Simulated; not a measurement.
## Nudged elastic band run: Cl₃F₂HZr

Input file:

```yaml
crystal:
  periodic: [false, false, false]
  atoms:
    - { symbol: Zr, position_ang: [0.020486, 0.010362, -0.04143] }
    - { symbol: F, position_ang: [-0.051654, -0.175013, 1.856892] }
    - { symbol: Cl, position_ang: [2.115621, -0.323332, -1.049441] }
    - { symbol: Cl, position_ang: [-1.272917, 1.734048, -0.97547] }
    - { symbol: F, position_ang: [-0.925902, -1.530168, -0.554843] }
    - { symbol: Cl, position_ang: [1.45166, 2.315719, 1.336848] }
    - { symbol: H, position_ang: [1.122807, 1.731583, 2.443645] }
basis:
  gaussian: { orbitals: def2-SVP }
hamiltonian:
  xc: cam_b3lyp
neb:
  order_check: false
  images: 5
  f_tol: 0.03
  max_iterations: 60
  final_atoms:
    - { symbol: Zr, position_ang: [0.45075083, 0.32242414, -0.11936679] }
    - { symbol: F, position_ang: [-0.60108429, 0.72380167, 1.99148732] }
    - { symbol: Cl, position_ang: [1.79944709, -0.085933, -1.97582895] }
    - { symbol: Cl, position_ang: [-1.27167547, 1.64976048, -0.98080422] }
    - { symbol: F, position_ang: [-0.07598252, -1.42244258, 0.35119383] }
    - { symbol: Cl, position_ang: [2.03635824, 1.42986014, 1.31563679] }
    - { symbol: H, position_ang: [0.12228713, 1.14572814, 2.43388301] }
  initial_path:
    images:
      - { positions_ang: [[0.020486, 0.010362, -0.04143], [-0.051654, -0.175013, 1.856892], [2.115621, -0.323332, -1.049441], [-1.272917, 1.734048, -0.97547], [-0.925902, -1.530168, -0.554843], [1.45166, 2.315719, 1.336848], [1.122807, 1.731583, 2.443645]] }
      - { positions_ang: [[0.01004627, 0.00350824, -0.02015322], [-0.02016044, -0.09979404, 2.02159054], [2.19228255, -0.22821461, -0.9899222], [-1.25291245, 1.83150179, -0.93125415], [-0.93772962, -1.56686445, -0.56082992], [1.46521163, 2.29011336, 1.16414368], [1.00336307, 1.53294871, 2.33262627]] }
      - { positions_ang: [[-0.00039345, -0.00334551, 0.00112355], [0.01133312, -0.02457508, 2.18628907], [2.26894409, -0.13309722, -0.93040339], [-1.23290791, 1.92895558, -0.8870383], [-0.94955723, -1.6035609, -0.56681684], [1.47876325, 2.26450772, 0.99143936], [0.88391913, 1.33431443, 2.22160755]] }
      - { positions_ang: [[-0.01083318, -0.01019927, 0.02240033], [0.04282668, 0.05064387, 2.35098761], [2.34560564, -0.03797984, -0.87088459], [-1.21290336, 2.02640937, -0.84282245], [-0.96138485, -1.64025735, -0.57280376], [1.49231488, 2.23890208, 0.81873505], [0.7644752, 1.13568014, 2.11058882]] }
      - { positions_ang: [[0.14302816, 0.1006752, -0.02485538], [-0.17181031, 0.27502981, 2.23115418], [2.16355279, -0.05396422, -1.23919938], [-1.23249407, 1.90085974, -0.88881638], [-0.66625074, -1.56765243, -0.26480456], [1.67366266, 1.96922143, 0.98436896], [0.55041251, 1.13902948, 2.21835355]] }
      - { positions_ang: [[0.29688949, 0.21154967, -0.07211108], [-0.3864473, 0.49941574, 2.11132075], [1.98149994, -0.06994861, -1.60751416], [-1.25208477, 1.77531011, -0.9348103], [-0.37111663, -1.4950475, 0.04319463], [1.85501045, 1.69954079, 1.15000287], [0.33634982, 1.14237881, 2.32611828]] }
      - { positions_ang: [[0.45075083, 0.32242414, -0.11936679], [-0.60108429, 0.72380167, 1.99148732], [1.79944709, -0.085933, -1.97582895], [-1.27167547, 1.64976048, -0.98080422], [-0.07598252, -1.42244258, 0.35119383], [2.03635824, 1.42986014, 1.31563679], [0.12228713, 1.14572814, 2.43388301]] }
```

Command:

```bash
$ dft run input.yaml --threads 4 --pin off --max-ram 5120MiB --backend cpu --events-out ev --progress --plain --runs-dir out
```

Output, in part (warnings, iteration lines, the closing report on the highest movable image, with atoms numbered from 0):

```
NEB end point (image 0): max|allowed force component| = 2.345e-2 eV/Å (the criterion of neb.relax_end_points is 1.000e-2)
NEB end point (image 6): max|allowed force component| = 2.981e-2 eV/Å (the criterion of neb.relax_end_points is 1.000e-2)
NEB iter   1: max|band force component| = 3.486e0 eV/Å  barrier→ = 3.1458 eV  barrier← = 3.0445 eV  Δτ_max = 0.2000 Å  (208 SCF iters)
NEB iter   2: max|band force component| = 2.246e0 eV/Å  barrier→ = 1.3934 eV  barrier← = 1.2921 eV  Δτ_max = 0.1985 Å  (193 SCF iters)
NEB iter   3: max|band force component| = 1.420e0 eV/Å  barrier→ = 0.8710 eV  barrier← = 0.7697 eV  Δτ_max = 0.2000 Å  (167 SCF iters)
NEB iter   4: max|band force component| = 1.282e0 eV/Å  barrier→ = 0.6933 eV  barrier← = 0.5919 eV  Δτ_max = 0.1958 Å  (167 SCF iters)
NEB iter   5: max|band force component| = 8.071e-1 eV/Å  barrier→ = 0.4296 eV  barrier← = 0.3282 eV  Δτ_max = 0.2000 Å  (172 SCF iters)
NEB iter   6: max|band force component| = 5.937e-1 eV/Å  barrier→ = 0.3634 eV  barrier← = 0.2620 eV  Δτ_max = 0.1703 Å  (174 SCF iters)
NEB iter   7: max|band force component| = 3.851e-1 eV/Å  barrier→ = 0.3206 eV  barrier← = 0.2192 eV  CI = image 2  Δτ_max = 0.2000 Å  (167 SCF iters)
NEB iter   8: max|band force component| = 5.084e-1 eV/Å  barrier→ = 0.4221 eV  barrier← = 0.3207 eV  CI = image 2  Δτ_max = 0.0545 Å  (174 SCF iters)
NEB iter   9: max|band force component| = 1.646e-1 eV/Å  barrier→ = 0.3974 eV  barrier← = 0.2960 eV  CI = image 2  Δτ_max = 0.0676 Å  (165 SCF iters)
NEB iter  10: max|band force component| = 2.186e-1 eV/Å  barrier→ = 0.3970 eV  barrier← = 0.2957 eV  CI = image 2  Δτ_max = 0.0341 Å  (165 SCF iters)
NEB iter  11: max|band force component| = 4.060e-2 eV/Å  barrier→ = 0.3974 eV  barrier← = 0.2961 eV  CI = image 2  Δτ_max = 0.0099 Å  (158 SCF iters)
NEB iter  12: max|band force component| = 1.073e-2 eV/Å  barrier→ = 0.3974 eV  barrier← = 0.2961 eV  CI = image 2  Δτ_max = 0.0000 Å  (284 SCF iters)
Total energy: -44290.16891470 eV, -1627.6336866603 hartree
Atom 0 at     0.200582     0.280520    -0.025119 Å, force     0.000746     0.002908    -0.000629 eV/Å
Atom 1 at    -0.062363     0.156451     2.055545 Å, force     0.003252     0.002729    -0.003698 eV/Å
Atom 2 at     2.064323    -0.200624    -1.340880 Å, force    -0.000939    -0.002603     0.002195 eV/Å
Atom 3 at    -1.245881     1.720299    -1.136622 Å, force     0.001215     0.000283    -0.000633 eV/Å
Atom 4 at    -0.686578    -1.374150    -0.103219 Å, force    -0.001866     0.000418     0.003431 eV/Å
Atom 5 at     1.531958     2.084083     1.402814 Å, force    -0.002681     0.009532     0.001068 eV/Å
Atom 6 at     0.658059     1.096620     2.163683 Å, force     0.000272    -0.013268    -0.001734 eV/Å
Dipole moment:     0.046542     0.105690     0.264983 e Å
```

It converged. A vibrational analysis at the climbing image gives one clearly imaginary mode, 489i cm⁻¹: a first-order saddle point. The orbitals stay closed-shell, which can raise the energy where a bond breaks towards radicals; this wasn't checked here.

Final band (atoms are numbered from 1 in the order of the input):

```csv
image,path coordinate (Å),energy (eV),Cl6–H7 (Å),F2–H7 (Å)
0,0.00,0.00,1.29,2.31
1,0.61,0.10,1.31,1.76
2,1.22,0.40,1.52,1.19
3,1.70,0.25,1.91,0.98
4,2.18,0.19,2.04,0.96
5,2.66,0.13,2.13,0.95
6,3.14,0.10,2.23,0.95
```

Run time: 4.9 min on 4 threads of Arm Neoverse N1 (shared host), peak memory 0.4 GiB.
